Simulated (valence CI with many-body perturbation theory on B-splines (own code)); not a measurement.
Forbidden lines of Rg60+

Computed by relativistic CI+MBPT: five valence electrons over a frozen Dirac-Fock core [Kr] 4d10, a basis of 7 s, 7 p, 7 d, 7 f, 4 g, 2 h functions for each j, with the one-electron correlation potential Σ1 (screened to all orders), the two-electron term Σ2, the three-electron term Σ3, Breit, model QED; selected single and double excitations, second order for the rest, scaled by the run's own slope (own B-spline code, finite nucleus).

The last digits are not significant, and no measured levels were compared; by estimate large intervals hold to a few tenths of a per cent, small ones and those within an open d or f shell to about a per cent. Among the levels kept, up to 960 cm⁻¹ of a level comes from second order outside the variational space, and about a tenth of that is noise between levels of different J, which matters for small intervals. Only levels of the ground parity were solved; by the run's estimate the other parity begins above the list, which can be wrong where configurations are misplaced. The start configuration was taken from a lighter ion of the sequence.

Lines 51 to 100 of 120 in falling wavelength, among levels below 1695900 cm⁻¹, chosen from the decays that carry over 1 % of a level's rate. Wavelengths and rates use the calculated energies. Electric multipoles are in the length gauge, E1 and E2 with the static RPA response of the core. Weak lines are less certain than strong ones. Lines between different terms over intervals too small for the method are left out, as are lines whose strength nearly cancels. Branching is blank where the lifetime is uncertain.

Levels are named by their leading jj configuration (3d3/2^4 stands for four electrons in 3d with j = 3/2), which in mixed levels can hold well under half, so a name can repeat and another be missing. Letters in brackets count levels of one name in rising energy.

| λ vac (nm) | Upper | Lower | Type | A (s⁻¹) | Branch % |
| --- | --- | --- | --- | --- | --- |
| 36.15 | (4f5/2^3 4f7/2^2) J=11/2 [a] | (4f5/2^4 4f7/2) J=11/2 [a] | M1 | 2.85e+05 | 35.7 |
| 36.01 | (4f5/2^3 4f7/2^2) J=13/2 [a] | (4f5/2^4 4f7/2) J=13/2 | M1 | 4.38e+05 | 62.5 |
| 35.63 | (4f5/2^4 4f7/2) J=7/2 [c] | (4f5/2^4 4f7/2) J=7/2 [a] | M1 | 1.50e+03 | 4.1 |
| 35.54 | (4f5/2^3 4f7/2^2) J=7/2 [b] | (4f5/2^4 4f7/2) J=7/2 [b] | M1 | 9.29e+04 | 16.2 |
| 35.17 | (4f5/2^3 4f7/2^2) J=13/2 [a] | (4f5/2^4 4f7/2) J=11/2 [a] | M1 | 2.43e+05 | 34.6 |
| 35.17 | (4f5/2^3 4f7/2^2) J=9/2 [b] | (4f5/2^4 4f7/2) J=7/2 [b] | M1 | 1.28e+05 | 20.3 |
| 35.09 | (4f5/2^3 4f7/2^2) J=5/2 [c] | (4f5/2^4 4f7/2) J=5/2 [b] | M1 | 6.26e+04 | 20.1 |
| 34.58 | (4f5/2^4 4f7/2) J=7/2 [a] | (4f5/2^5) J=5/2 | M1 | 8.66e+05 | 100.0 |
| 34.53 | (4f5/2^3 4f7/2^2) J=11/2 [a] | (4f5/2^4 4f7/2) J=9/2 [a] | M1 | 4.70e+05 | 59.0 |
| 33.93 | (4f5/2^3 4f7/2^2) J=9/2 [d] | (4f5/2^4 4f7/2) J=9/2 [b] | M1 | 2.85e+04 | 4.4 |
| 33.83 | (4f5/2^3 4f7/2^2) J=11/2 [c] | (4f5/2^4 4f7/2) J=9/2 [b] | M1 | 1.80e+05 | 28.8 |
| 33.81 | (4f5/2^3 4f7/2^2) J=15/2 [a] | (4f5/2^4 4f7/2) J=15/2 | M1 | 6.77e+05 | 88.7 |
| 33.58 | (4f5/2^3 4f7/2^2) J=9/2 [c] | (4f5/2^4 4f7/2) J=7/2 [b] | M1 | 2.63e+05 | 61.2 |
| 32.98 | (4f5/2^4 4f7/2) J=5/2 [a] | (4f5/2^5) J=5/2 | M1 | 7.41e+05 | 100.0 |
| 32.74 | (4f5/2^3 4f7/2^2) J=3/2 [a] | (4f5/2^4 4f7/2) J=1/2 | M1 | 6.20e+05 | 57.1 |
| 32.49 | (4f5/2^3 4f7/2^2) J=1/2 [a] | (4f5/2^4 4f7/2) J=1/2 | M1 | 1.71e+05 | 15.0 |
| 32.13 | (4f5/2^3 4f7/2^2) J=13/2 [a] | (4f5/2^4 4f7/2) J=15/2 | M1 | 8.56e+03 | 1.2 |
| 32.06 | (4f5/2^4 4f7/2) J=3/2 [a] | (4f5/2^5) J=5/2 | M1 | 4.51e+05 | 100.0 |
| 31.99 | (4f5/2^3 4f7/2^2) J=5/2 [a] | (4f5/2^4 4f7/2) J=3/2 [a] | M1 | 4.75e+05 | 29.0 |
| 31.96 | (4f5/2^3 4f7/2^2) J=17/2 [a] | (4f5/2^4 4f7/2) J=15/2 | M1 | 5.32e+05 | 100.0 |
| 31.88 | (4f5/2^3 4f7/2^2) J=15/2 [b] | (4f5/2^4 4f7/2) J=13/2 | M1 | 3.54e+05 | 99.8 |
| 31.68 | (4f5/2^3 4f7/2^2) J=7/2 [c] | (4f5/2^4 4f7/2) J=9/2 [b] | M1 | 2.16e+05 | 50.0 |
| 31.17 | (4f5/2^3 4f7/2^2) J=9/2 [d] | (4f5/2^4 4f7/2) J=7/2 [b] | M1 | 8.67e+04 | 13.3 |
| 31.13 | (4f5/2^3 4f7/2^2) J=9/2 [a] | (4f5/2^4 4f7/2) J=7/2 [a] | M1 | 1.43e+06 | 92.0 |
| 31.12 | (4f5/2^3 4f7/2^2) J=5/2 [a] | (4f5/2^4 4f7/2) J=5/2 [a] | M1 | 6.19e+05 | 37.7 |
| 30.92 | (4f5/2^3 4f7/2^2) J=7/2 [b] | (4f5/2^4 4f7/2) J=9/2 [a] | M1 | 4.44e+05 | 77.4 |
| 30.82 | (4f5/2^3 4f7/2^2) J=11/2 [b] | (4f5/2^4 4f7/2) J=13/2 | M1 | 3.98e+04 |  |
| 30.80 | (4f5/2^3 4f7/2^2) J=13/2 [b] | (4f5/2^4 4f7/2) J=13/2 | M1 | 9.04e+04 | 22.9 |
| 30.64 | (4f5/2^3 4f7/2^2) J=9/2 [b] | (4f5/2^4 4f7/2) J=9/2 [a] | M1 | 2.63e+05 | 41.7 |
| 30.61 | (4f5/2^3 4f7/2^2) J=3/2 [a] | (4f5/2^4 4f7/2) J=3/2 [a] | M1 | 3.62e+05 | 33.3 |
| 30.60 | (4f5/2^3 4f7/2^2) J=9/2 [c] | (4f5/2^4 4f7/2) J=11/2 [a] | M1 | 1.15e+05 | 26.8 |
| 30.41 | (4f5/2^3 4f7/2^2) J=5/2 [c] | (4f5/2^4 4f7/2) J=7/2 [b] | M1 | 9.35e+04 | 30.0 |
| 30.38 | (4f5/2^3 4f7/2^2) J=1/2 [a] | (4f5/2^4 4f7/2) J=3/2 [a] | M1 | 9.64e+05 | 85.0 |
| 30.28 | (4f5/2^3 4f7/2^2) J=7/2 [a] | (4f5/2^4 4f7/2) J=5/2 [a] | M1 | 8.43e+05 | 65.2 |
| 30.20 | (4f5/2^3 4f7/2^2) J=11/2 [b] | (4f5/2^4 4f7/2) J=11/2 [a] | M1 | 1.95e+05 |  |
| 30.18 | (4f5/2^3 4f7/2^2) J=13/2 [b] | (4f5/2^4 4f7/2) J=11/2 [a] | M1 | 1.93e+04 | 4.9 |
| 30.03 | (4f5/2^3 4f7/2^2) J=13/2 [c] | (4f5/2^4 4f7/2) J=13/2 | M1 | 3.01e+03 | 1.3 |
| 30.01 | (4f5/2^4 4f7/2) J=1/2 | (4f5/2^5) J=5/2 | E2 | 1.04e+02 | 21.3 |
| 29.83 | (4f5/2^3 4f7/2^2) J=5/2 [a] | (4f5/2^4 4f7/2) J=7/2 [a] | M1 | 5.34e+05 | 32.5 |
| 29.81 | (4f5/2^3 4f7/2^2) J=3/2 [a] | (4f5/2^4 4f7/2) J=5/2 [a] | M1 | 9.38e+04 | 8.6 |
| 29.44 | (4f5/2^3 4f7/2^2) J=13/2 [c] | (4f5/2^4 4f7/2) J=11/2 [a] | M1 | 2.04e+05 | 85.7 |
| 29.43 | (4f5/2^3 4f7/2^2) J=9/2 [c] | (4f5/2^4 4f7/2) J=9/2 [a] | M1 | 1.49e+04 | 3.5 |
| 29.27 | (4f5/2^3 4f7/2^2) J=7/2 [c] | (4f5/2^4 4f7/2) J=7/2 [b] | M1 | 1.88e+05 | 43.5 |
| 29.07 | (4f5/2^3 4f7/2^2) J=11/2 [b] | (4f5/2^4 4f7/2) J=9/2 [a] | M1 | 3.02e+04 |  |
| 29.05 | (4f5/2^3 4f7/2^2) J=7/2 [a] | (4f5/2^4 4f7/2) J=7/2 [a] | M1 | 3.17e+05 | 24.6 |
| 28.67 | (4f5/2^3 4f7/2^2) J=19/2 | (4f5/2^4 4f7/2) J=15/2 | E2 | 2.67e+01 | 4.6 |
| 28.59 | (4f5/2^3 4f7/2^2) J=9/2 [d] | (4f5/2^4 4f7/2) J=11/2 [a] | M1 | 2.72e+05 | 41.6 |
| 28.53 | (4f5/2^4 4f7/2) J=9/2 [a] | (4f5/2^5) J=5/2 | E2 | 6.57e+01 | 1.7 |
| 28.52 | (4f5/2^3 4f7/2^2) J=11/2 [c] | (4f5/2^4 4f7/2) J=11/2 [a] | M1 | 4.85e+04 | 7.8 |
| 28.51 | (4f5/2^3 4f7/2^2) J=5/2 [b] | (4f5/2^4 4f7/2) J=3/2 [a] | M1 | 2.33e+05 | 22.6 |

Timing: the run behind this took 5.1 min on one thread of Intel Xeon at 2.3 GHz. The host was shared with other jobs, which can slow a run.
